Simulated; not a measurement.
Input:

```yaml
crystal:
  periodic: [false, false, false]
  atoms:
    - { symbol: B, position_ang: [-1.2421, 0.5044, -0.1533] }
    - { symbol: H, position_ang: [-1.6845, -0.4665, 0.9235] }
    - { symbol: Cl, position_ang: [-1.3621, -0.2105, -1.7236] }
    - { symbol: Cl, position_ang: [-1.696, 2.1485, 0.1421] }
    - { symbol: H, position_ang: [-0.7157, -0.542, 1.0934] }
    - { symbol: O, position_ang: [0.2717, 0.1393, 0.6435] }
    - { symbol: C, position_ang: [1.3864, -0.3093, -0.0951] }
    - { symbol: H, position_ang: [2.1355, -0.6496, 0.6211] }
    - { symbol: H, position_ang: [1.1175, -1.1299, -0.7674] }
    - { symbol: H, position_ang: [1.7892, 0.5155, -0.6841] }
magnetization:
  spin_polarized: true
basis:
  gaussian: { orbitals: "6-31G*" }
hamiltonian:
  xc: revpbe
  dispersion: d4
relax:
  f_tol: 0.15
  max_steps: 25
  restrain:
    - { distance: [0, 5], at: 1.5, k: 30.0 }
    - { distance: [4, 1], at: 0.62, k: 30.0 }
    - { distance: [0, 1], at: 2.45, k: 30.0 }
    - { distance: [4, 5], at: 2.27, k: 30.0 }
```

Run as:

```bash
$ dft run input.yaml --threads 2 --pin off --max-ram 3072MiB --backend cpu --events-out ev --progress --plain --runs-dir out
```

Hardware: 2 threads of AMD EPYC 9R14 (Zen 4), on a shared host.

Q: Roughly how long does this run take, and how much memory?

A: 16 s, with a peak of 0.2 GiB, for 7 ionic steps.
